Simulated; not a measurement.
Removal energies from the roentgenium ion Rg10+, [Rn] 5f14 6d(3/2: 1, 5/2: 0), by Delta-SCF beside the eigenvalue of the level emptied. All-electron calculation, Dirac Kohn-Sham, PBE, spin-unpolarised, spherical densities, finite nucleus; Fermi nuclear charge, rms radius of each element as measured or else 0.836 A^(1/3) + 0.57 fm. Program: a radial shooting solver on a logarithmic mesh with Libxc functionals. Sub-shells are occupied by j as written (lower j first in brackets).

removed from                              final configuration  Delta-SCF (eV)  -eigenvalue (eV)
6d3/2                                               [Rn] 5f14          149.20            140.93
6p3/2         [Hg] 5f14 6p(1/2: 2, 3/2: 3) 6d(3/2: 1, 5/2: 0)          198.64            189.23
5f7/2              [Rn] 5f(5/2: 6, 7/2: 7) 6d(3/2: 1, 5/2: 0)          222.03            208.73
5f5/2              [Rn] 5f(5/2: 5, 7/2: 8) 6d(3/2: 1, 5/2: 0)          228.19            214.71

Time and hardware: 5 timed runs behind this needed 0.23 to 0.26 s of wall time each (median 0.23 s), on one thread (processor not recorded).
